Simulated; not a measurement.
Input (PBE0/def2-TZVP):

Input:
```yaml
crystal:
  periodic: [false, false, false]
  atoms:
    - {symbol: C, position_ang: [0.16671378, -1.85067917, -0.06703296]}
    - {symbol: C, position_ang: [-0.19441182, -0.40141801, -0.02700461]}
    - {symbol: O, position_ang: [0.71732452, 0.49043418, 0.49546829]}
    - {symbol: C, position_ang: [1.08771892, 0.28275393, 1.84904155]}
    - {symbol: O, position_ang: [-0.70817646, 0.03762481, -1.20525154]}
    - {symbol: C, position_ang: [-1.15649752, 1.39085567, -1.23724142]}
    - {symbol: H, position_ang: [0.39136574, -2.23305218, 0.92795491]}
    - {symbol: H, position_ang: [-0.66651761, -2.42091114, -0.47390139]}
    - {symbol: H, position_ang: [1.04545406, -2.02027375, -0.70614837]}
    - {symbol: H, position_ang: [1.71729349, -0.60417013, 1.96295767]}
    - {symbol: H, position_ang: [0.20236164, 0.17946620, 2.48291346]}
    - {symbol: H, position_ang: [1.65475132, 1.15994431, 2.15419457]}
    - {symbol: H, position_ang: [-1.85991279, 1.57983917, -0.42165700]}
    - {symbol: H, position_ang: [-1.65834439, 1.51923202, -2.19382361]}
    - {symbol: H, position_ang: [-0.32077610, 2.08637912, -1.16079976]}
basis:
  gaussian:
    orbitals: def2-TZVP
hamiltonian:
  xc: {name: PBE0}
magnetization: {spin_polarized: true, initial_magnetization: 1}
```

Output:

```
Functional definition: PBE0
integrals: 0.17 GiB planned
1418 factors; their error is unknown
0.33 GiB of the device are held for the grids
1.32 GiB of device memory are held for the factors and their scratch space
mean field: 1.58 GiB planned
mean field evaluation 1: about -8371.9991 eV, gradient 4.5e1 eV
mean field evaluation 2: about -8371.0630 eV, gradient 4.7e1 eV
mean field evaluation 4: about -8380.5377 eV, gradient 2.4e0 eV
mean field evaluation 8: about -8380.5622 eV, gradient 1.5e-1 eV
mean field evaluation 16: about -8380.5541 eV, gradient 1.3e-3 eV
mean field -8380.55414856 eV, -307.9796844158 hartree, gradient 7.2e-5 eV, S^2 0.753281; 0 other end points of the search recorded, 0 dependent functions left out
reference -8380.55418439 eV, -307.9796857328 hartree; 25, 24 occupied and 215, 216 virtual orbitals, 1418 factors
Total energy: -8380.55418439 eV, -307.9796857328 hartree
```

It need not be the lowest isomer of its formula.
